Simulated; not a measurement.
Basis sets compared for Ag(CO)(SiH3) (CH3AgOSi). Charge 0, multiplicity 1. Geometry PBE0-D4/def2-SVP. The program on 4 threads of Arm Neoverse V2 on a shared host; times are rough, and most runs start from earlier orbitals.

Cartesian coordinates in Å:
```
Ag -0.828 0.276 0.048
C -2.840 0.961 0.142
O -3.903 1.327 0.184
Si 1.468 -0.498 -0.071
H 1.655 -1.900 0.441
H 2.426 0.344 0.725
H 2.023 -0.511 -1.469
```

In the def2 sets Ag takes a core potential, while STO-3G treats all electrons; there is no spin–orbit coupling.

STO-3G and 6-31G are all-electron sets without relativity, so their totals don't compare with the def2 sets.

Binding counts from free atoms (Ag doublet, C triplet, O triplet, Si triplet, H doublet) in the same basis, without a counterpoise term.

```json
{"level": "HF/STO-3G", "functions": "49", "energy (Eh)": "-5545.1242", "HOMO (eV)": "-5.10", "LUMO (eV)": "4.54", "binding per atom (eV)": "–", "wall time": "0.25 s"}
{"level": "HF/def2-TZVP", "functions": "157", "energy (Eh)": "-549.5778", "HOMO (eV)": "-8.17", "LUMO (eV)": "0.85", "binding per atom (eV)": "2.34", "wall time": "0.7 s"}
{"level": "PBE-D4/def2-SVP", "functions": "92", "energy (Eh)": "-551.1390", "HOMO (eV)": "-5.57", "LUMO (eV)": "-3.44", "binding per atom (eV)": "3.53", "wall time": "0.75 s"}
{"level": "PBE-D4/def2-TZVP (with forces)", "functions": "157", "energy (Eh)": "-551.4140", "HOMO (eV)": "-5.67", "LUMO (eV)": "-3.47", "binding per atom (eV)": "3.51", "wall time": "1.4 s"}
{"level": "r2SCAN-D4/def2-TZVP", "functions": "157", "energy (Eh)": "-551.6379", "HOMO (eV)": "-5.82", "LUMO (eV)": "-3.31", "binding per atom (eV)": "3.46", "wall time": "2.4 s"}
{"level": "PBE0-D4/def2-SVP", "functions": "92", "energy (Eh)": "-551.1437", "HOMO (eV)": "-6.40", "LUMO (eV)": "-2.48", "binding per atom (eV)": "3.40", "wall time": "1.1 s"}
{"level": "PBE0-D4/def2-TZVP", "functions": "157", "energy (Eh)": "-551.4157", "HOMO (eV)": "-6.47", "LUMO (eV)": "-2.48", "binding per atom (eV)": "3.39", "wall time": "1.4 s"}
```

Task: Estimate the rows for PBE-D4/def2-TZVPD, r2SCAN-D4/def2-TZVPD, PBE0-D4/def2-TZVPD.

Result: 
```
               level  functions  energy (Eh)  HOMO (eV)  LUMO (eV)  binding per atom (eV)  wall time
   PBE-D4/def2-TZVPD        187    -551.4152      -5.69      -3.50                   3.51      1.8 s
r2SCAN-D4/def2-TZVPD        187    -551.6388      -5.83      -3.33                   3.46        3 s
  PBE0-D4/def2-TZVPD        187    -551.4165      -6.48      -2.51                   3.39      2.1 s
```
